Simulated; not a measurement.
Species: Db1.25+. Configuration: [Rn] 5f14 6d2.75 7s1 (fractional occupations, a model configuration).

Calculated with a radial shooting solver on a logarithmic mesh with Libxc functionals: scalar-relativistic Kohn-Sham, LDA (Slater exchange, Perdew-Wang correlation), spin-unpolarised, spherical densities, point nucleus.

Energy parts (eV):
| part | energy |
|---|---|
| total | -1074854.55 |
| kinetic | 1365500.23 |
| electron-nucleus | -2814000.06 |
| Hartree | 389573.04 |
| exchange-correlation | -15927.76 |

Orbitals (lengths in bohr, moments of r in powers of bohr; <r^-3> diverges for s and p1/2; r(max) is where P^2 peaks):
orbital  occ.  eigenvalue (eV)    r(max)      <r>  <r^-3>   <1/r>
1s          2        -162268.0  0.006172  0.01100       -   161.8
2s          2        -32034.16   0.03866  0.04620       -   38.12
2p          6        -25003.72   0.03477  0.04522   85480   28.71
3s          2        -8423.933    0.1109   0.1200       -   13.76
3p          6        -6531.327    0.1176   0.1279   21880   11.19
3d         10        -5242.431   0.09689   0.1173    2101   10.19
4s          2        -2316.379    0.2458   0.2568       -   6.023
4p          6        -1703.279    0.2705   0.2837    6159   5.035
4d         10        -1212.412    0.2729   0.2929   552.3   4.529
4f         14        -732.0016    0.2314   0.2806   128.8   4.186
5s          2        -563.6508    0.4948   0.5139       -   2.822
5p          6        -363.5384    0.5603   0.5893    1670   2.349
5d         10        -190.8423    0.6209   0.6747   127.9   1.984
6s          2         -94.4755     1.018    1.107       -   1.213
6p          6         -46.8702     1.249    1.411   268.2  0.9206
5f         14         -33.3254    0.7223   0.8994   18.06   1.465
7s          1         -15.0313     2.525    2.872       -  0.4367
6d       2.75         -12.1556     1.795    2.288   8.679  0.5579

The highest occupied level is 6d at -12.156 eV. The density falls to 0.001 e/bohr^3 at r = 4.34 bohr. Summed over all electrons, <r^2> = 67.16 bohr^2, which gives a Langevin (diamagnetic) susceptibility term of -53.2 x 10^-6 cm^3/mol.

The run behind this took 0.28 s (wall time) on one thread (processor not recorded).
